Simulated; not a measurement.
Two isomers of CH5NSiTe: A = `C1N[SiH2][Te]1`, B = `N=C[Te][SiH3]`.

Calculated with an electronic-structure code (gas phase, PBE0-D4/def2-TZVP geometries, no zero-point term in ΔE). CBS: MP2 limit from def2 TZ/QZ plus the TZ coupled-cluster correction, frozen cores. Functionals use def2-TZVPP. B3LYP here is the variant with VWN-RPA as its local correlation; programs differ in this. Elements past krypton have def2 core potentials. For Te outer-core shells are correlated without core-valence functions, which leaves a few kJ/mol of doubt a bond. Each species was taken in one conformer, which may not be the lowest.

A:

```xyz
9

C    -0.007   -0.987    0.813
N     0.286    0.408    0.573
Si   -0.104    0.828   -1.043
Te   -0.763   -1.566   -1.163
H    -0.791   -1.156    1.554
H     0.871   -1.593    1.046
H     0.654    0.956    1.332
H    -1.181    1.843   -1.214
H     1.034    1.268   -1.898
```

B:

```xyz
9

N     1.4799   -1.3537    0.2478
C     0.6570   -1.5917   -0.6662
Te   -1.0198   -0.4653   -1.3829
Si   -0.8300    1.3265    0.3349
H     1.3340   -0.4697    0.7336
H     0.7559   -2.5158   -1.2400
H     0.5861    1.7709    0.4328
H    -1.6879    2.4422   -0.1309
H    -1.2753    0.8566    1.6709
```

Task: Which is lower in electronic energy at CCSD(T)/CBS, and by how much? (An estimate is asked.)

Result: the program gave: A, by 21.8 kcal/mol.

Task: Give E(B) − E(A) in kcal/mol with CCSD/def2-TZVPP, B3LYP, B3LYP-D4, r2SCAN-D4, PBE0-D4, PBE-D4, MP2/def2-TZVPP. (Estimate.)

Result: the program gave: CCSD/def2-TZVPP 21.2, B3LYP 16.9, B3LYP-D4 17.5, r2SCAN-D4 18.4, PBE0-D4 22.2, PBE-D4 17.1, MP2/def2-TZVPP 23.6. None reverses the order clearly.

Largest T1 diagnostic: 0.014.

From PBE to PBE0 (25 % exact exchange), in def2-TZVPP and without D4, E(B) − E(A) moves by +5.2 kcal/mol.

Wall times of runs on species here (9 atoms): PBE-D4/def2-TZVPP single point (2 runs), 1.8 s each; PBE0-D4/def2-TZVPP single point (2 runs), 2 to 2.1 s each; B3LYP-D4/def2-TZVPP single point (2 runs), 3 to 3.2 s each; r2SCAN-D4/def2-TZVPP single point (2 runs), 3.5 to 3.7 s each; PBE0-D4/def2-TZVP relaxation (2 runs), 17 to 52 s each; CCSD(T)/def2-TZVPP single point (2 runs), 86 to 88 s each. They ran on 4 threads of Arm Neoverse V2. The hosts were shared, so the times are rough. The program was a development build.
